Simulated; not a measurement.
Consider the redistribution: `B[Si](Cl)(Cl)Cl` + `F[C@H]1O[Si@H]1[SiH3]` → `FB[Si](Cl)(Cl)Cl` + `[SiH3][SiH]1CO1`.

Program: an electronic-structure code. Geometries: PBE0-D4/def2-TZVP. ΔE: electronic, gas phase. CCSD(T)/CBS adds triple-zeta CCSD(T) − MP2 to the extrapolated MP2 energy (def2 sets, frozen cores). Functionals use def2-TZVPP. Each species was taken in one conformer, which may not be the lowest.

`B[Si](Cl)(Cl)Cl`:

Cartesian coordinates in Å:
```
B -0.745 0.043 1.038
Si 0.457 -0.075 -0.554
Cl 2.408 0.376 -0.157
Cl -0.302 1.338 -1.830
Cl 0.424 -1.890 -1.487
H -0.499 0.815 1.912
H -1.743 -0.607 1.077
```

`F[C@H]1O[Si@H]1[SiH3]`:

```xyz
10

F     1.316   -0.918    1.762
C     1.634    0.049    0.857
O     1.708   -0.441   -0.460
Si    0.404    0.638   -0.363
Si   -1.720   -0.312   -0.460
H     2.531    0.570    1.189
H     0.625    1.919   -1.082
H    -2.713    0.708   -0.032
H    -1.764   -1.486    0.444
H    -2.021   -0.726   -1.855
```

`FB[Si](Cl)(Cl)Cl`:

Z-matrix (Å, degrees):
```
Si
B 1 2.031
Cl 1 2.043 2 108.6
Cl 1 2.037 2 113.3 3 121.0
Cl 1 2.043 2 108.5 3 -118.0
F 2 1.313 1 120.0 3 -121.7
H 2 1.199 1 121.7 3 58.4
```

`[SiH3][SiH]1CO1`:

Cartesian coordinates in Å:
```
Si 0.693 1.132 1.227
Si 0.041 -0.788 0.082
C -0.714 -0.707 -1.566
O -1.565 -0.862 -0.388
H 0.216 1.091 2.635
H 2.178 1.226 1.229
H 0.119 2.317 0.541
H 0.625 -2.072 0.546
H -0.865 0.238 -2.085
H -0.727 -1.576 -2.220
```

CCSD(T)/CBS gives -199.1 kJ/mol.

Task: Another level gave -194.5 kJ/mol. Which?
A. ωB97X-V/def2-TZVPP
B. ωB97M-V/def2-TZVPP
C. B2PLYP/def2-TZVPP
D. MP2/def2-TZVPP

Result: B. ωB97M-V -194.5, ωB97X-V -190.4, MP2/def2-TZVPP -205.9, B2PLYP -199.3 kJ/mol.

Largest T1 diagnostic among the species: 0.016.

In def2-TZVPP, CCSD(T) changes the Hartree–Fock value by −4.3 kJ/mol (the triples alone add −0.0 kJ/mol) and MP2 changes it by −11.7 kJ/mol.

CCSD(T)/CBS has its own doubt, a few kJ/mol and more with outer-core shells, so smaller differences from it don't rank the levels.

Wall-clock times of runs on species here (7 to 10 atoms): PBE0-D4/def2-TZVPP single point (4 runs), 2.1 to 4 s each; wB97X-V/def2-TZVPP single point (4 runs), 4.2 to 11 s each; B97M-V/def2-TZVPP single point (3 runs), 4.2 to 13 s each; PBE0-D4/def2-TZVP relaxation (4 runs), 20 to 46 s each; CCSD(T)/def2-TZVPP single point (4 runs), 36 s to 3.4 min each; PBE0-D4/def2-TZVP vibrational analysis (3 runs), 64 s to 2.9 min each. They ran on 2 to 4 threads of various Arm Neoverse and Intel Xeon processors (where recorded). Some hosts were shared with other jobs. The program was a development build.
